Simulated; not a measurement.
Values are calculated unless marked as measured or tabulated.
The carbon ion C+, configuration [He] 2s2 2p0.5 3p0.5 (fractional occupations, a model configuration). Level of theory: non-relativistic Kohn-Sham, RPBE, spin-polarised, spherical densities, point nucleus; open shells are filled with parallel spins first (a radial shooting solver on a logarithmic mesh with Libxc functionals).

Normalised radial functions P(r) = r R(r), r in bohr:

r	1s down	2p up
0.01525	0.3862	0.0017
0.02204	0.5357	0.0036
0.03158	0.7251	0.0071
0.04527	0.9577	0.0140
0.06489	1.2214	0.0272
0.093	1.4826	0.0516
0.1333	1.6787	0.0949
0.1926	1.7229	0.1692
0.2761	1.5387	0.2816
0.3957	1.1346	0.4354
0.5672	0.6405	0.6119
0.8129	0.2498	0.7662
1.175	0.0562	0.8090
1.684	0.0062	0.6642
2.413	0.0002	0.3932
3.459	0.0000	0.1510
4.957	0.0000	0.0349
7.163	0.0000	0.0032
10.27	0.0000	0.0001
14.72	0.0000	0.0000

1s down: eigenvalue -294.54 eV, 0 radial nodes, <r> = 0.270 bohr, 90 % of the charge inside 0.484 bohr. 2p up: eigenvalue -21.409 eV, 0 radial nodes, <r> = 1.41 bohr, 90 % of the charge inside 2.33 bohr.

The calculation behind this took 0.15 s of wall time on one thread of Arm Neoverse N1. The host was shared, so the time is rough.
